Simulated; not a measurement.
A set of 12 reactions (redistribution), with CCSD(T)/CBS values in kJ/mol:

```csv
reaction,ΔE
`BC[SiH2]F` + `C[SiH2]B(O)Cl` → `BC[SiH](F)Cl` + `C[SiH2]BO`,-11.1
`COB(C)OC` + `B[SiH2]Cl` → `BB(C)OC` + `CO[SiH2]Cl`,33.8
`[OH][Ti]([F])([Cl])[Cl]` + `CCB(S)Br` → `[OH][Ti]([F])([SH])[Cl]` + `CCB(Cl)Br`,43.7
`C[SiH]([SiH3])[SeH]` + `[F][SnH]([F])[F]` → `[F][SnH]([F])[SiH3]` + `C[SiH](F)[SeH]`,-123.6
`Cl[SiH]1CO1` + `[AlH2][NH][SiH3]` → `[AlH2][NH][Si]1(Cl)CO1` + SiH₄,-30.2
`C#C[SiH2]C=O` + `CB(F)[SiH2][AlH2]` → `O=C[SiH2][SiH2][AlH2]` + `C#CB(C)F`,-42.7
`[SiH3][SiH2][SiH2][GeH2][SiH2][GeH3]` + `N[SiH2][GeH3]` → `N[SiH2][SiH2][SiH3]` + `[GeH3][SiH2][GeH2][SiH2][GeH3]`,3.2
`[SH][Ga]([Cl])[Cl]` + `O[Si@H](Cl)[Si@@H](O)F` → `[OH][Ga]([SH])[Cl]` + `O[SiH](F)[SiH](Cl)Cl`,54.5
`[NH2][GeH2][O][SiH](N)F` + `N[Si@H](O)[Si@H](N)O` → `[NH2][GeH2][SiH](N)O` + `N[Si@H](F)O[Si@@H](N)O`,-103.3
`N[AsH]S` + `CCB(S)Br` → `CC[AsH]N` + `SB(S)Br`,-9.4
`BC[SiH2]F` + `O[SiH2]C=S` → `BC[SiH2]O` + `F[SiH2]C=S`,10.7
`O[SiH2]PS` + `C[SiH](O)O` → `OPS` + `C[SiH](O)[SiH2]O`,146.0
```

Computed with an electronic-structure code on PBE0-D4/def2-TZVP structures; ΔE is electronic, products minus reactants. CCSD(T)/CBS is the MP2 limit (def2-TZVPP, def2-QZVPP) plus CCSD(T) − MP2 in def2-TZVPP, frozen cores. This one scheme is used for every species. DFT in def2-TZVPP. B3LYP here is the variant with VWN-RPA as its local correlation; programs differ in this. Elements past krypton have def2 core potentials. For As, Br, Ga, Ge, Se, Sn, Ti outer-core shells are correlated without core-valence functions, which leaves a few kJ/mol of doubt a bond. Scalar relativity is left out up to krypton. Each species was taken in one conformer, which may not be the lowest.

(1) Give the mean, mean absolute and largest difference (level minus CCSD(T)/CBS, kJ/mol) for: PBE-D4, r2SCAN-D4, PBE0-D4, B3LYP-D4, B2PLYP, PBE, PBE0, MP2/def2-TZVPP, CCSD(T)/def2-TZVPP, MP2/def2-QZVPP, SCS-MP2/def2-QZVPP, HF/CBS(def2), MP2/CBS(def2), CCSD/CBS(def2). (An estimate is asked.)

The largest T1 diagnostic in the set is 0.025, for `[OH][Ti]([F])([SH])[Cl]` (customary mark 0.02).

CCSD(T)/CBS is a level of theory with its own doubt, and the functionals carry their triple-zeta basis error, so these figures describe this set and don't rank the functionals.

Answers

(1) The calculation gave: 
| level | mean | mean absolute | largest |
| --- | --- | --- | --- |
| PBE-D4 | 1.0 | 6.1 | -18.0 |
| r2SCAN-D4 | 0.5 | 2.4 | -6.6 |
| PBE0-D4 | 0.8 | 3.6 | -9.0 |
| B3LYP-D4 | 0.0 | 2.8 | -8.2 |
| B2PLYP | -0.5 | 2.1 | -5.3 |
| PBE | 0.4 | 6.4 | -19.5 |
| PBE0 | 0.3 | 3.8 | -10.2 |
| MP2/def2-TZVPP | -0.4 | 2.9 | 8.7 |
| CCSD(T)/def2-TZVPP | 0.4 | 1.7 | 4.9 |
| MP2/def2-QZVPP | -0.6 | 2.2 | 8.1 |
| SCS-MP2/def2-QZVPP | -0.4 | 1.9 | -4.6 |
| HF/CBS(def2) | 0.3 | 5.9 | 15.3 |
| MP2/CBS(def2) | -0.8 | 2.2 | 8.0 |
| CCSD/CBS(def2) | -0.4 | 1.5 | -4.0 |

Wall times of runs on species here (5 to 20 atoms): PBE-D4/def2-TZVPP single point (46 runs), 0.6 to 13 s each on 2 to 6 threads, plus one NVIDIA H100 GPU for 7 of the runs; r2SCAN-D4/def2-TZVPP single point (46 runs), 1.2 to 11 s each on 2 to 6 threads, plus one NVIDIA H100 GPU for 7 of the runs; B3LYP-D4/def2-TZVPP single point (46 runs), 0.65 to 11 s each on 2 to 6 threads, plus one NVIDIA H100 GPU for 7 of the runs; MP2/def2-QZVPP single point (44 runs), 4.6 to 42 s each on 2 to 6 threads, plus one NVIDIA H100 GPU for 8 of the runs; PBE0-D4/def2-TZVP relaxation (46 runs), 2 s to 2.9 min each on 2 to 6 threads, plus one NVIDIA H100 GPU for 8 of the runs; PBE0-D4/def2-TZVP vibrational analysis (27 runs), 9 s to 3.9 min each on 2 to 4 threads. They ran on various AMD EPYC, Arm Neoverse and Intel Xeon processors (where recorded). Some hosts and some GPUs were shared with other jobs. The program was a development build.
